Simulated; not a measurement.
Values are calculated unless marked as measured or tabulated.
Valence configurations of At I. Code: a radial shooting solver on a logarithmic mesh with Libxc functionals. Model: Dirac Kohn-Sham, PBE, spin-unpolarised, spherical densities, finite nucleus; open shells fill j = l - 1/2 first; Fermi nuclear charge, rms radius 5.5391 fm. Energies are relative to [Hg] 6p5; eigenvalues in eV.

[Hg] 6p5: E (eV) 0.000; e(4f5/2) -196.97; e(4f7/2) -190.48; e(5d3/2) -41.448; e(5d5/2) -37.538; e(6p1/2) -8.708
[Xe] 4f14 5d10 6s1.5 6p5.5: E (eV) 6.682; e(4f5/2) -197.95; e(4f7/2) -191.46; e(5d3/2) -42.346; e(5d5/2) -38.424; e(6p1/2) -9.148
[Xe] 4f14 5d10 6s1 6p6: E (eV) 13.465; e(4f5/2) -198.91; e(4f7/2) -192.42; e(5d3/2) -43.222; e(5d5/2) -39.288; e(6p1/2) -9.573
[Xe] 4f14 5d9.5 6s2 6p5.5: E (eV) 16.345; e(4f5/2) -200.29; e(4f7/2) -193.80; e(5d3/2) -43.867; e(5d5/2) -39.884; e(6p1/2) -9.414
[Xe] 4f14 5d9 6s2 6p6: E (eV) 33.613; e(4f5/2) -203.62; e(4f7/2) -197.12; e(5d3/2) -46.268; e(5d5/2) -42.211; e(6p1/2) -10.109
[Xe] 4f13 5d10 6s2 6p6: E (eV) 194.92; e(4f5/2) -218.69; e(4f7/2) -212.02; e(5d3/2) -48.542; e(5d5/2) -44.276; e(6p1/2) -10.204

NIST lists [Hg] 6p5 as the ground configuration; this level of theory agrees among the configurations tried. The energies are those of spherical spin-averaged densities, not of single terms.

Cost: 6 timed runs behind this took 0.18 to 0.19 s of wall time each (median 0.19 s), on one thread (processor not recorded).
